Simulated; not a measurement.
Single points on Ge(NMe2)H3 (C₂H₉GeN).

```yaml
crystal:
  periodic: [false, false, false]
  atoms:
    - {symbol: C, position_ang: [1.093696, -0.526288, 0.862769]}
    - {symbol: C, position_ang: [-1.035304, 0.636916, 0.860165]}
    - {symbol: Ge, position_ang: [-0.023869, -0.047426, -1.703235]}
    - {symbol: N, position_ang: [0.158574, 0.290437, 0.114545]}
    - {symbol: H, position_ang: [1.402811, -0.000741, 1.796121]}
    - {symbol: H, position_ang: [2.013570, -0.711939, 0.270676]}
    - {symbol: H, position_ang: [0.685036, -1.523625, 1.174740]}
    - {symbol: H, position_ang: [-1.687363, 1.310080, 0.266128]}
    - {symbol: H, position_ang: [-1.654390, -0.245451, 1.171891]}
    - {symbol: H, position_ang: [-0.761812, 1.181946, 1.793463]}
    - {symbol: H, position_ang: [1.410873, -0.101907, -2.287626]}
    - {symbol: H, position_ang: [-0.843197, 1.130242, -2.290408]}
    - {symbol: H, position_ang: [-0.758602, -1.392245, -2.029230]}
basis:
  gaussian: {orbitals: def2-TZVP, initial_orbitals: start.molden}
hamiltonian: {xc: pbe, dispersion: d4}
scf: {omitted_lower_state_checks: [starts]}
output: {forces: true, orbitals: {seedname: orbitals}}
```

The file start.molden holds the orbitals of an earlier run on this structure, at another level or in another basis.

```sh
$ dft run in.yaml --threads 2 --pin off --events-out ev --progress --plain --max-ram 4352MiB
```

Output, abridged:

```
Functional definition: PBE
1269 factors; their error is unknown
mean field evaluation 1: about -60216.1559 eV, gradient 1.1e1 eV
mean field evaluation 2: about -60216.2768 eV, gradient 1.3e-1 eV
mean field evaluation 4: about -60216.2368 eV, gradient 3.8e-4 eV
mean field -60216.23680239 eV, -2212.9058864567 hartree, gradient 1.0e-5 eV, S^2 0.000000; 0 other end points of the search recorded, 0 dependent functions left out
reference -60216.23684942 eV, -2212.9058881849 hartree; 30, 30 occupied and 165, 165 virtual orbitals, 1269 factors
Total energy: -60216.48772207 eV, -2212.9151075846 hartree
Atom 0 at     1.093696    -0.526288     0.862769 Å, force     0.222811    -0.229286     0.200843 eV/Å
Atom 1 at    -1.035304     0.636916     0.860165 Å, force    -0.313638     0.063865     0.200196 eV/Å
Atom 2 at    -0.023869    -0.047426    -1.703235 Å, force    -0.014265    -0.026294    -0.022881 eV/Å
Atom 3 at     0.158574     0.290437     0.114545 Å, force     0.051566     0.094500    -0.040904 eV/Å
Atom 4 at     1.402811    -0.000741     1.796121 Å, force    -0.101783    -0.105766    -0.246995 eV/Å
Atom 5 at     2.013570    -0.711939     0.270676 Å, force    -0.253921     0.062388     0.133090 eV/Å
Atom 6 at     0.685036    -1.523625     1.174740 Å, force     0.075145     0.254039    -0.095985 eV/Å
Atom 7 at    -1.687363     1.310080     0.266128 Å, force     0.189404    -0.179814     0.133672 eV/Å
Atom 8 at    -1.654390    -0.245451     1.171891 Å, force     0.173374     0.200411    -0.095877 eV/Å
Atom 9 at    -0.761812     1.181946     1.793463 Å, force    -0.033538    -0.143087    -0.246940 eV/Å
Atom 10 at     1.410873    -0.101907    -2.287626 Å, force    -0.049842    -0.001543     0.027751 eV/Å
Atom 11 at    -0.843197     1.130242    -2.290408 Å, force     0.025532    -0.042790     0.027851 eV/Å
Atom 12 at    -0.758602    -1.392245    -2.029230 Å, force     0.029155     0.053378     0.026178 eV/Å
Dipole moment:    -0.020265    -0.036937     0.074223 e Å
Checks for a lower state left out: starts
```

Run time 7 s (2 threads of Intel Xeon Platinum 8259CL on a shared host).

First input, but with `gaussian: {orbitals: def2-SVP, initial_orbitals: start.molden}`, `hamiltonian: {xc: pbe0, dispersion: d4}`, `output: {orbitals: {seedname: orbitals}}` (abridged; 2.5 s):

```
Functional definition: PBE0
mean field -60207.21048155 eV, -2212.5741752838 hartree, gradient 1.5e-5 eV, S^2 0.000000
Total energy: -60207.42171565 eV, -2212.5819379938 hartree
Checks for a lower state left out: starts
```

First input, but with `gaussian: {orbitals: def2-SVP, initial_orbitals: start.molden}`, `correlation: {method: ccsd_t}`, `output: {orbitals: {seedname: orbitals}}` and without the key `hamiltonian` (abridged; 15 s):

```
Functional definition: HF
mean field -60148.27960273 eV, -2210.4085054319 hartree, gradient 5.9e-6 eV, S^2 0.000000
12 core orbitals not correlated: weight in the atoms' cores, before any rotation towards them, 1.000 or more for the frozen orbitals, at most 0.000 for the correlated occupied ones
second order -19.08739078 eV of doubles, -0.00000000 eV of singles
cycle   1  -19.68690378 eV  change   -6.0e-1 eV  update   1.0e-1
cycle   2  -20.31212406 eV  change   -6.3e-1 eV  update   2.9e-2
cycle   3  -20.40773884 eV  change   -9.6e-2 eV  update   1.3e-2
cycle   4  -20.40316056 eV  change    4.6e-3 eV  update   3.0e-3
cycle   5  -20.40424454 eV  change   -1.1e-3 eV  update   1.2e-3
cycle   6  -20.40375886 eV  change    4.9e-4 eV  update   3.9e-4
cycle   7  -20.40368148 eV  change    7.7e-5 eV  update   1.7e-4
cycle   8  -20.40368680 eV  change   -5.3e-6 eV  update   5.9e-5
cycle   9  -20.40368545 eV  change    1.3e-6 eV  update   2.0e-5
perturbative correction -0.58780084 eV, -0.0216012825 hartree
Total energy: -60169.27108901 eV, -2211.1799283245 hartree
Checks for a lower state left out: starts
```

The first input with `hamiltonian: {xc: pbe0, dispersion: d4}`, `output: {orbitals: {seedname: orbitals}}` (abridged; 7 s):

```
Functional definition: PBE0
mean field -60218.31547944 eV, -2212.9822764290 hartree, gradient 1.1e-5 eV, S^2 0.000000
Total energy: -60218.52672009 eV, -2212.9900393798 hartree
Checks for a lower state left out: starts
```

As the first input, with `hamiltonian: {xc: r2scan, dispersion: d4}`, `output: {orbitals: {seedname: orbitals}}` (abridged; 6.5 s):

```
Functional definition: r2SCAN
mean field -60227.42248624 eV, -2213.3169527563 hartree, gradient 1.7e-5 eV, S^2 0.000000
Total energy: -60227.48557770 eV, -2213.3192713246 hartree
Checks for a lower state left out: starts
```

The first input with `hamiltonian: {xc: {name: LC-wPBE}}`, `output: {orbitals: {seedname: orbitals}}` (abridged; 4.4 s):

```
Functional definition: LC-wPBE
mean field -60220.50186853 eV, -2213.0626247464 hartree, gradient 1.9e-5 eV, S^2 0.000000
Total energy: -60220.50186854 eV, -2213.0626247467 hartree
Checks for a lower state left out: starts
```

The first input with `gaussian: {orbitals: STO-3G}`, `hamiltonian: {xc: hf}`, `output: {orbitals: {seedname: orbitals}}` (abridged; 0.35 s):

```
Functional definition: HF
mean field -59471.85134529 eV, -2185.5502254707 hartree, gradient 6.0e-5 eV, S^2 0.000000
Total energy: -59471.85134529 eV, -2185.5502254707 hartree
Checks for a lower state left out: starts
```

Geometry: PBE-D4/def2-SVP.

LC-ωPBE has ω = 0.4 bohr⁻¹. Correlated methods freeze 12 core orbitals; core or outer-core shells of Ge are correlated, in sets that lack core-valence functions. Another isomer (singlet) lies 0.59 eV lower at PBE0-D4/def2-TZVP; other spin states weren't run for this one.
